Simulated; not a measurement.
Reactions of C$_{4}$H$_{5}$BO$_{2}$S, SMILES `OB(O)c1ccsc1`.

Gas-phase electronic energies from the program, PBE0-D4/def2-TZVP geometries. CCSD(T)/CBS is the MP2 limit (def2-TZVPP, def2-QZVPP) plus CCSD(T) − MP2 in def2-TZVPP, frozen cores. This one scheme is used for every species, atoms too. DFT in def2-TZVPP. No spin–orbit coupling; open shells (•) take unrestricted orbitals. Spin–orbit coupling would lower the free atoms: a little for B, C, O, S. Elements past krypton have def2 core potentials. For Br, Te outer-core shells are correlated without core-valence functions, so the limit isn't a true one: a few kJ/mol of doubt a bond, and 10 to 20 or more in all where bonds break to atoms. Scalar relativity is left out up to krypton. Each species was taken in one conformer, which may not be the lowest.

```csv
reaction,MP2/CBS(def2) (kcal/mol),PBE0-D4 (kcal/mol),ωB97M-V (kcal/mol),CCSD(T)/CBS(def2) (kcal/mol)
`OB(O)c1ccsc1` + H–F → `Fc1ccsc1` + `OBO`,30.6,24.7,23.6,27.6
`OB(O)c1ccsc1` + H₂ → thiophene + `OBO`,1.9,0.7,0.2,0.6
`OB(O)c1ccsc1` + HBr → `OB(O)Br` + thiophene,-12.8,-12.0,-12.2,-12.0
`OB(O)c1ccsc1` + H₂Te → `OB(O)[TeH]` + thiophene,-3.7,-2.0,-1.1,-2.3
`OB(O)c1ccsc1` + H₂O → `OB(O)O` + thiophene,-22.3,-23.3,-24.6,-23.0
`OB(O)c1ccsc1` + `[CH3][Al]([CH3])[OH]` → `[CH3][Al]([CH3])[O]B(O)O` + thiophene,-24.5,-24.9,-26.0,-25.4
`OB(O)c1ccsc1` + H₂S → `OB(O)S` + thiophene,-7.0,-7.3,-6.9,-6.6
`OB(O)c1ccsc1` + `CCF` → `CCB(O)O` + `Fc1ccsc1`,9.6,6.9,6.8,8.6
`OB(O)c1ccsc1` → `OB(O)c1cccs1`,-2.2,-2.0,-1.7,-1.8
`OB(O)c1ccsc1` → B• + 4 C• + 5 H• + 2 O• + S•,1492.5,1460.2,1448.3,1438.6
```

Largest T1 diagnostic: 0.014, for B•.

Wall times of runs on species here (2 to 15 atoms): PBE0-D4/def2-TZVPP single point (19 runs), 0.05 to 6.5 s each on 2 to 4 threads, plus one NVIDIA H100 GPU for 3 of the runs; PBE0-D4/def2-TZVP vibrational analysis (14 runs), 0.15 s to 4.7 min each on 2 to 4 threads, plus one NVIDIA H100 GPU for one of the runs. They ran on various AMD EPYC and Intel Xeon processors (where recorded). Some hosts and some GPUs were shared with other jobs. The program was a development build.
